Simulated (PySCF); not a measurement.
**Trend along the chalcogens: MAt cations**

CCSD(T) with double-zeta basis sets in PySCF, for the lowest determinant that a PBE0 search found; no spin–orbit coupling. De refers to high-spin ground-configuration atoms (the charge goes to the atom of lower measured ionisation energy or higher electron affinity, which is not always the lowest computed limit).

```csv
M,basis,"reference, frozen orbitals",charged atom,state (unpaired electrons),Re (Å),ωe (cm⁻¹),De (eV)
S,def2-SVP,"UHF, 9",At+,triplet (π ↑↑),2.395,381,n/a
Se,def2-SVP,"UHF, 13",At+,triplet (π ↑↑),2.518,254,n/a
Te,def2-SVP,"UHF, 8",Te+,triplet (π ↑↑),2.725,198,n/a
```

The shortest bond is that of AtS⁺ (2.395 Å), the longest that of TeAt⁺ (2.725 Å).

De is n/a where a free atom or ion gave no sound limit at this level.

Down a group bonds as a rule get longer and wavenumbers fall, partly through the reduced mass; this series shows no clear exception.

Correlated steps freeze the inner cores (8 to 13 orbitals); shallow outer-core shells are correlated. Spin–orbit coupling is left out, which matters for elements this heavy, above all for dissociation energies. The CCSD T1 diagnostic is raised in AtSe⁺, AtS⁺, a sign that a single reference may not be enough there. States were picked by a PBE0 search and need not be the measured ground states.
